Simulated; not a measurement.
CF3, charge +1, singlet, at a GFN2-xTB geometry (a state made from the parent by changing its charge). Base run: SVWN5/3-21G.

The input:
Input:
```yaml
crystal:
  periodic: [false, false, false]
  atoms:
    - {symbol: F, position_ang: [-0.60879721, 1.07665952, 0.03086995]}
    - {symbol: C, position_ang: [-0.00000000, 0.00000000, 0.00000000]}
    - {symbol: F, position_ang: [-0.62832655, -1.06492312, -0.04390022]}
    - {symbol: F, position_ang: [1.23712376, -0.01173641, 0.01303027]}
basis:
  gaussian:
    orbitals: 3-21G.json
hamiltonian:
  xc: {name: SVWN5}
total_charge: 1
```
The basis file holds 3-21G in the JSON format of the Basis Set Exchange.

Variants of this job, named by their change:

| change | ΔE vs base (mEh) |
|---|---|
| base | 0.000 |
| final_grid = 14, 28, 59 | 0.000 |
| fitting.mean_field = def2-universal-JKFIT | -0.261 |
| lower_state_search = light | 0.000 |
| lower_state_search = full | 0.000 |
| point_charge = charge:0.5 position_ang:0.3721, -1.8358, -3.8007 | 62.405 |
| forces = on | 0.000 |
| point_charge = charge:1.0 position_ang:4.2042, -0.2333, -0.4741 | 122.9 |
| point_charge = charge:-1.0 position_ang:0.119, 2.9301, 3.0585 | -125.9 |
| accuracy = high | 0.006 |
| final_grid = 6, 12, 29 | 0.002 |
